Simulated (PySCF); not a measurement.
In(H)3(OH2) (H₅InO), SMILES O.[InH3] (of its parts, which are bonded in the computed structure), neutral, multiplicity 1.

The structure is a stationary point at r2SCAN-D4/def2-TZVP. The def2 effective core potentials stand for the cores of In; spin–orbit coupling is left out.

The numbers are results of PySCF with TDA-ωB97X/def2-SVPD, not measurements.

Vertical excitations. Gas-phase values at a fixed geometry. State labels are in the subgroup Cs.

Estimate the UV-visible absorptions. (An estimate is asked for; the answer gives what the named calculation found.)


```json
[
 {"state": "S1", "symmetry": "A'", "energy (eV)": "5.94", "λ (nm)": "209", "f": "0.009", "main pairs": "HOMO→LUMO 82 %"},
 {"state": "S2", "symmetry": "A\"", "energy (eV)": "5.94", "λ (nm)": "209", "f": "0.013", "main pairs": "HOMO−1→LUMO 86 %"},
 {"state": "S3", "symmetry": "A\"", "energy (eV)": "7.46", "λ (nm)": "166", "f": "0.228", "main pairs": "HOMO−1→LUMO+1 79 %"},
 {"state": "S4", "symmetry": "A'", "energy (eV)": "7.51", "λ (nm)": "165", "f": "0.267", "main pairs": "HOMO→LUMO+1 78 %"},
 {"state": "S5", "symmetry": "A\"", "energy (eV)": "7.81", "λ (nm)": "159", "f": "0.010", "main pairs": "HOMO−1→LUMO+3 46 %, HOMO→LUMO+4 41 %"},
 {"state": "S6", "symmetry": "A'", "energy (eV)": "8.22", "λ (nm)": "151", "f": "0.072", "main pairs": "HOMO→LUMO+2 65 %"},
 {"state": "S7", "symmetry": "A\"", "energy (eV)": "8.32", "λ (nm)": "149", "f": "0.011", "main pairs": "HOMO−1→LUMO+2 65 %, HOMO−1→LUMO+3 17 %"},
 {"state": "S8", "symmetry": "A'", "energy (eV)": "8.65", "λ (nm)": "143", "f": "0.031", "main pairs": "HOMO−1→LUMO+4 43 %, HOMO→LUMO+3 27 %, HOMO−2→LUMO 19 %"},
 {"state": "S9", "symmetry": "A'", "energy (eV)": "8.70", "λ (nm)": "142", "f": "0.268", "main pairs": "HOMO−2→LUMO 42 %, HOMO→LUMO+3 38 %, HOMO−3→LUMO 8 %"},
 {"state": "S10", "symmetry": "A\"", "energy (eV)": "8.75", "λ (nm)": "142", "f": "0.760", "main pairs": "HOMO→LUMO+4 42 %, HOMO−1→LUMO+3 31 %, HOMO−1→LUMO+2 20 %"},
 {"state": "T1", "symmetry": "A'", "energy (eV)": "5.64", "λ (nm)": "220", "f": "0", "main pairs": "HOMO→LUMO 77 %"},
 {"state": "T2", "symmetry": "A\"", "energy (eV)": "5.66", "λ (nm)": "219", "f": "0", "main pairs": "HOMO−1→LUMO 80 %"},
 {"state": "T3", "symmetry": "A'", "energy (eV)": "6.91", "λ (nm)": "179", "f": "0", "main pairs": "HOMO→LUMO+2 38 %, HOMO→LUMO+1 20 %, HOMO→LUMO+9 10 %, HOMO→LUMO+3 8 %"},
 {"state": "T4", "symmetry": "A\"", "energy (eV)": "6.98", "λ (nm)": "178", "f": "0", "main pairs": "HOMO−1→LUMO+2 46 %, HOMO−1→LUMO+1 19 %, HOMO−1→LUMO+8 9 %, HOMO−1→LUMO+9 7 %"}
]
```
Triplets are in the Tamm–Dancoff approximation.
